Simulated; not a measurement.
All-electron atom: Am36+ in [Kr] 4d10 4f13 (the NIST ground configuration).

Method: scalar-relativistic Kohn-Sham, BLYP, spin-unpolarised, spherical densities, point nucleus; computed with a radial shooting solver on a logarithmic mesh with Libxc functionals.

Energy parts (eV):
total: -809264.44
kinetic: 970090.41
electron-nucleus: -1991581.77
Hartree: 224609.05
exchange-correlation: -12382.13

Orbitals (lengths in bohr, moments of r in powers of bohr):
orbital	occ.	eigenvalue (eV)	<r^2>
1s	2	-126890.1	0.0002380
2s	2	-24987.88	0.003540
2p	6	-20711.16	0.003227
3s	2	-7235.881	0.02262
3p	6	-6057.129	0.02457
3d	10	-5095.269	0.02047
4s	2	-2692.772	0.1012
4p	6	-2300.953	0.1176
4d	10	-1930.224	0.1246
4f	13	-1550.402	0.1144
5s	0	-1349.243	0.3547
5p	0	-1199.560	0.4159
5d	0	-1047.256	0.4734

The highest occupied level is 4f at -1550.4 eV. For comparison, the ionisation energy in NIST's Atomic Spectra Database is 1490 eV (theoretical). In exact Kohn-Sham theory the highest level is minus the ionisation energy; the functional's error, spin-orbit coupling or QED terms that a run lacks, the filling of open shells and the uncertainty of a tabulated value can all part the two.

Beside tabulated values, note that spin-unpolarised runs miss the spin-polarisation part of the exchange energy of open shells, and scalar-relativistic runs lack spin-orbit coupling.

Cost: the run behind this took 0.17 s of wall time on one thread (processor not recorded).
